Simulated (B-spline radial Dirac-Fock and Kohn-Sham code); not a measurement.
## X-ray lines that fill the 2p1/2 vacancy in At⁵⁺

System: astatine as At⁵⁺, [Xe] 4f14 5d10 6s2.

Calculated with a radial finite-basis atomic code, using one-electron (LDA, Dirac) transition rates at Dirac-Fock energies.

```csv
line,multipole,energy (eV),width (meV),share (%)
Lη (L2-M1),E1,12457.6,59.0,2.08
L2-M3,E2,13361.3,2.61,0.0918
Lβ1 (L2-M4),E1,13874.0,2220,78.1
Lγ5 (L2-N1),E1,15731.9,15.6,0.549
L2-N3,E2,16019.4,0.743,0.0262
Lγ1 (L2-N4),E1,16246.3,464,16.4
L2-N6,E2,16571.9,2.28,0.0802
L2-O1,E1,16579.5,3.65,0.129
Lγ6 (L2-O4),E1,16738.7,73.4,2.58
L2-P1,E1,16771.4,0.749,0.0264
```

The listed lines hold 100.0 % of the radiative rate. The radiative width is 2.84 eV in the length form and 2.90 eV in the velocity form; the two differ because the transition energies are not eigenvalue differences of the potential that gave the orbitals.
